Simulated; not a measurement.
CH₆AlNO, closed shell: at the end structure of a reaction step.

in.yaml

```yaml
crystal:
  periodic: [false, false, false]
  atoms:
    - {symbol: Al, position_ang: [-0.995839, 0.032770, 1.478636]}
    - {symbol: N, position_ang: [0.547420, 0.214822, 0.175630]}
    - {symbol: C, position_ang: [0.320629, -0.260335, -1.199074]}
    - {symbol: O, position_ang: [-1.410345, 1.566167, 1.756611]}
    - {symbol: H, position_ang: [0.556674, 1.235539, 0.216336]}
    - {symbol: H, position_ang: [-1.208607, -1.524092, 1.687847]}
    - {symbol: H, position_ang: [1.444371, -0.114977, 0.519635]}
    - {symbol: H, position_ang: [1.131467, 0.026179, -1.870967]}
    - {symbol: H, position_ang: [0.224413, -1.345943, -1.195238]}
    - {symbol: H, position_ang: [-0.610183, 0.169871, -1.569416]}
basis:
  gaussian: {orbitals: def2-TZVPP}
hamiltonian: {xc: pbe0, dispersion: d4}
output: {orbitals: {seedname: orbitals}}
```

Command:

```bash
dft run in.yaml --threads 4 --pin off --events-out ev --progress --plain --max-ram 9574MiB
```

The run's output:

```
Functional definition: PBE0
  name "PBE0"
  cite "Adamo & Barone, J. Chem. Phys. 110, 6158 (1999) doi:10.1063/1.478522"
  cite "Perdew, Burke & Ernzerhof, Phys. Rev. Lett. 77, 3865 (1996) doi:10.1103/PhysRevLett.77.3865"
  parent pbe
  parameter a = 0.25
  parameter kappa = 0.804
  parameter beta = 0.06672455060314922
  exchange = (1 - a)*pbe_x(kappa = kappa, mu = beta*pi^2/3) + a*exact_x
  correlation = pbe_c(beta = beta)
1140 factors; their error is unknown
mean field evaluation 1: about -11248.4830 eV, gradient 8.7e1 eV
mean field evaluation 2: about -11079.5667 eV, gradient 1.9e2 eV
mean field evaluation 4: about -11261.5236 eV, gradient 2.1e1 eV
mean field evaluation 8: about -11262.8205 eV, gradient 3.1e-1 eV
mean field evaluation 16: about -11262.8299 eV, gradient 2.1e-4 eV
mean field -11262.82994116 eV, -413.9013661173 hartree, gradient 5.7e-5 eV, S^2 0.000000; 0 other end points of the search recorded, 0 dependent functions left out
reference -11262.82997436 eV, -413.9013673372 hartree; 20, 20 occupied and 199, 199 virtual orbitals, 1140 factors
Total energy: -11262.96660555 eV, -413.9063884412 hartree
```

The lines “mean field evaluation” count trial sets of orbitals through the whole run, from several starts and some on an approximate energy, so they need not fall steadily or lie above the final value.

The run took about 2.1 s on 4 CPU threads of an Arm Neoverse V1 (shared host).
